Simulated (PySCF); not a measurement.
C₃H₇BeBr, SMILES C[CH](C)[Be][Br]. Atoms are numbered in the order given.

```xyz
12

Be    -0.2089    -0.2000     0.0000
Br     1.7454     0.0270     0.0000
C     -1.8822    -0.4002     0.0000
C     -2.5454     0.1578     1.2657
C     -2.5454     0.1578    -1.2657
H     -2.0400    -1.4993     0.0000
H     -3.6327    -0.0395     1.2704
H     -2.4219     1.2513     1.3421
H     -2.1320    -0.2814     2.1879
H     -2.1320    -0.2814    -2.1879
H     -3.6327    -0.0395    -1.2704
H     -2.4219     1.2513    -1.3421
```

The structure is a stationary point at PBE0-D3(BJ)/def2-SVP. The values are those of a single conformer.

Two levels are set side by side: PBE/pcSseg-1 (PySCF) and KT2/pcSseg-1 (PySCF). GIAO shifts against TMS (¹H), TMS (¹³C) at the same level; non-relativistic, no solvent, atoms listed together averaged. Without spin–orbit terms, shifts of atoms bonded to Cl or Br come out too high at both levels. Differences are taken from unrounded values.

| quantity | KT2 |
|---|---|
| δ(¹³C) of C3 (ppm) | 17.2 |
| δ(¹³C) of C4, C5 (ppm) | 22.2 |
| δ(¹H) of H6 (ppm) | 0.82 |

What does PBE give, and how far is it from KT2? (The exact figures need the calculation; the answer reports its results.)


```json
[
 {"quantity": "δ(¹³C) of C3 (ppm)", "PBE": "16.0", "PBE minus KT2": "-1.2"},
 {"quantity": "δ(¹³C) of C4, C5 (ppm)", "PBE": "22.3", "PBE minus KT2": "0.1"},
 {"quantity": "δ(¹H) of H6 (ppm)", "PBE": "0.75", "PBE minus KT2": "-0.07"}
]
```

Rough cost on one machine, each run with all the roots and properties that it gave: KT2 against PBE within a factor of 2.
